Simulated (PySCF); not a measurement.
Polarisability and C₆ of Fm⁸⁴⁺ (fermium, charge +84)

[Ne] 3s2 3p4, high-spin 3P determinant. All numbers are calculated (PySCF 2.14, the non-relativistic Hamiltonian (point nucleus), in an even-tempered Gaussian basis (16 s from 31 bohr⁻², ratio 2.5; 10 p from 40 bohr⁻², ratio 2.5; 4 d from 160 bohr⁻², ratio 2.7; 4 f from 240 bohr⁻², ratio 2.7)). Coupled (time-dependent) response in atomic units; α is the mean over directions.

| method | mean α (bohr³) | α xx, yy, zz | C₆ (like pair) | S(−4) |
| --- | --- | --- | --- | --- |
| UHF | 0.001229 | 0.001691, 0.0003042, 0.001691 | 1.553e-05 | 1.383e-05 |
| PBE0 | 0.001212 | 0.001664, 0.0003076, 0.001664 | 1.500e-05 | 1.437e-05 |

S(−4) is the Cauchy moment in α(ω) = α(0) + S(−4) ω² + …

Spin-orbit coupling is absent.

α(iu) at UHF:

```
u (hartree)  α(iu) (bohr³)
          0       0.001229
       1.00       0.001215
       2.00       0.001176
       4.00       0.001049
       6.00      0.0009010
       8.00      0.0007678
       10.0      0.0006602
       15.0      0.0004844
       20.0      0.0003861
       30.0      0.0002792
       50.0      0.0001782
```

For an ion, C₆ is the dispersion term alone; charge-induced terms of lower order in 1/R come first.

The components differ because the open shell of this determinant is not spherical; for a pure term their mean is the scalar polarisability.

A non-relativistic calculation at this Z misses sizeable relativistic shifts. Spin-orbit coupling is strong in this species (close to jj coupling), so the high-spin LS determinant is a model state, not a physical level.
